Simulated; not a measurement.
Reaction (substitution at a C–N bond): `CNC[SiH3]` + `BCO` → `BCOC` + `NC[SiH3]`

Gas-phase electronic energies from the program, PBE0-D4/def2-TZVP geometries. CCSD(T)/CBS is the MP2 limit (def2-TZVPP, def2-QZVPP) plus CCSD(T) − MP2 in def2-TZVPP, frozen cores. Functionals use def2-TZVPP. Each species was taken in one conformer, which may not be the lowest. Close contacts that the SMILES don't draw, and that count in the energies: O···B 1.68 Å in `BCO`.

| level | ΔE (kcal/mol) | difference from CCSD(T)/CBS |
| --- | --- | --- |
| BLYP-D4 | 2.0 | -1.6 |
| PBE0-D4 | 4.0 | 0.4 |
| B2PLYP | 2.3 | -1.3 |
| PBE-QIDH | 4.1 | 0.5 |
| PBE | 4.7 | 1.1 |
| PBE0 | 3.7 | 0.1 |
| r2SCANh | 3.6 | 0.0 |
| CAM-B3LYP | 1.4 | -2.2 |
| CCSD(T)/def2-SVP | 5.2 | 1.6 |
| HF/def2-TZVPP | -5.5 | -9.1 |
| CCSD(T)/CBS | 3.6 | 0 |

Largest T1 diagnostic among the species: 0.012.

From BLYP to BHLYP (50 % exact exchange), in def2-TZVPP and without D4, ΔE moves by −1.9 kcal/mol. At CCSD(T), def2-SVP lies +1.6 kcal/mol from the extrapolated value and def2-TZVPP +0.5 kcal/mol.

CCSD(T)/CBS has its own doubt, a few kJ/mol and more with outer-core shells, so smaller differences from it don't rank the levels.

Wall times of runs on species here (8 to 13 atoms): BLYP-D4/def2-TZVPP single point (4 runs), 1.2 to 2.7 s each; PBE0-D4/def2-TZVP vibrational analysis (4 runs), 49 s to 2.5 min each. They ran on 2 to 4 threads of various AMD EPYC and Arm Neoverse processors. The hosts were shared, and the program was a development build.
